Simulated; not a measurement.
Compare A (`CCC(=O)C(C)C`) with its isomer B (`C=COCCCC`).

Computed with an electronic-structure code on PBE0-D4/def2-TZVP structures; ΔE is electronic, products minus reactants. CBS: MP2 limit from def2 TZ/QZ plus the TZ coupled-cluster correction, frozen cores. DFT in def2-TZVPP. B3LYP here is the variant with VWN-RPA as its local correlation; programs differ in this. Each species was taken in one conformer, which may not be the lowest.

Q: Which isomer does CCSD(T)/CBS put lower? Give the gap. (Best estimate.)

A: Computed: A, by 98.6 kJ/mol.

Q: Give E(B) − E(A) in kJ/mol with B3LYP, PBE0-D4, r2SCAN-D4, HF/def2-TZVPP, B3LYP-D4, CCSD/def2-TZVPP, B2PLYP. (Estimate.)

A: the program gave: B3LYP 91.0, PBE0-D4 99.2, r2SCAN-D4 99.5, HF/def2-TZVPP 98.7, B3LYP-D4 94.0, CCSD/def2-TZVPP 100.0, B2PLYP 96.9. None reverses the order clearly.

Largest T1 diagnostic: 0.012.

The D4 term adds +3.1 kJ/mol with B3LYP and +1.5 kJ/mol with PBE0; it sums over pairs of atoms, weighted by their polarisabilities, and B3LYP, whose exchange is more repulsive, gets the larger term.

Wall times of runs on species here (19 atoms): B3LYP-D4/def2-TZVPP single point (2 runs), 4.8 to 12 s each; PBE0-D4/def2-TZVP relaxation (2 runs), 37 to 39 s each. They ran on one NVIDIA H100 GPU, with 2 threads of AMD EPYC 7R13. The hosts and some GPUs were shared, so the times are rough. The program was a development build.
